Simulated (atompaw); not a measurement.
# berkelium: PAW (atompaw) pseudisation with PBE, scalar-relativistic reference atom.

atompaw 4.2.0.5 input, output lines left out:

```
Bk 97
GGA-PBE scalarrelativistic loggrid 2001 logderivrange -6 5 276
7 7 6 5 0 0
7 0 1
7 1 0
6 2 0
5 3 9
0 0 0
c
c
c
c
c
v
v
c
c
c
c
v
v
c
c
c
v
c
v
3
3.00 2.70 2.70 2.35
n
n
y
1.5
n
y
0.6
n
custom polynom2 7 10 vanderbiltortho gaussian
4 0 ultrasoft
2.20
3.00
2.30
2.30
3.00
3.00
1.20
1.20
```

Calculated quality:

- Ghost test: ghost state, extra bound levels that the all-electron valence spectrum of the same l lacks: s at -23.5 eV (other channels not judged); a true bound ghost makes a file unfit for plane-wave use (spherical-Bessel basis up to 400 Ry, 20 bohr box)
- Lowest eigenvalue of the overlap operator: 0.38 (s channel)
- Overlap eigenvalues printed by atompaw (projector basis): 0.281, 2.05, 3, 8.85, 68.5, 404, 6.99e+03, 1.15e+08
- Share of each valence orbital outside the PAW sphere: 6s 0 %, 7s 68 %, 6p 3 %, 7p 92 %, 6d 43 %, 5f 2 %

Generation and tests took about 14 s on one core of a shared server CPU.
